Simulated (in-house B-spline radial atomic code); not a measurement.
# The francium ion Fr⁸⁺: [Ar] 3d10 4s2 (4p1/2)2 (4p3/2)3 4d10 4f14 5s2 5p6 5d10 6s2 (with a hole in an inner shell)

Level of theory: Dirac-Hartree-Fock, average of the jj configuration, Fermi nucleus of rms radius 5.6951 fm; calculated with an all-electron radial atomic-structure program (B-spline basis).

Effective charges: Z_r = [3n² - l(l+1)]/(2<r>) from the radius, Z_e = n√(-2ε) from the energy, and Slater's rules. Values are occupation-weighted means over j. An effective charge above Z reflects the relativistic contraction of the inner shells.

| shell | electrons | ε (eV) | <r> (bohr) | Z_r | Z_e | Slater |
| --- | --- | --- | --- | --- | --- | --- |
| 1s | 2 | -101980 | 0.0148 | 101.34 | 86.58 | 86.70 |
| 2s | 2 | -18924 | 0.06145 | 97.64 | 74.59 | 82.85 |
| 2p | 6 | -16247 | 0.05652 | 88.47 | 69.11 | 82.85 |
| 3s | 2 | -4842.8 | 0.1596 | 84.58 | 56.60 | 75.75 |
| 3p | 6 | -4065 | 0.1621 | 77.11 | 51.86 | 75.75 |
| 3d | 10 | -3229.4 | 0.1484 | 70.73 | 46.22 | 65.85 |
| 4s | 2 | -1302.7 | 0.3488 | 68.81 | 39.14 | 59.60 |
| 4p | 5 | -1055.8 | 0.3696 | 62.23 | 35.24 | 59.60 |
| 4d | 10 | -727.29 | 0.3879 | 54.13 | 29.25 | 48.85 |
| 4f | 14 | -398.05 | 0.3914 | 45.99 | 21.64 | 37.45 |
| 5s | 2 | -361.11 | 0.7454 | 50.31 | 25.76 | 30.20 |
| 5p | 6 | -277.71 | 0.8293 | 44.01 | 22.59 | 30.20 |
| 5d | 10 | -173.94 | 0.9798 | 35.21 | 17.88 | 16.85 |
| 6s | 2 | -123.58 | 1.562 | 34.57 | 18.08 | 12.35 |

The least bound orbital is 6s1/2 at -123.6 eV, and it is also the most diffuse (<r> = 1.562 bohr). The part-filled 4p shell lies below the filled 6s shell in orbital energy.

For the 1s electron the small component carries 11.2 % of the norm, the zero-frequency Breit interaction raises the level by 420.2 eV, self-energy by 280.2 eV, and vacuum polarisation lowers it by 64.53 eV.

Run time: the run behind this needed 0.92 s of wall time on one thread (processor not recorded).
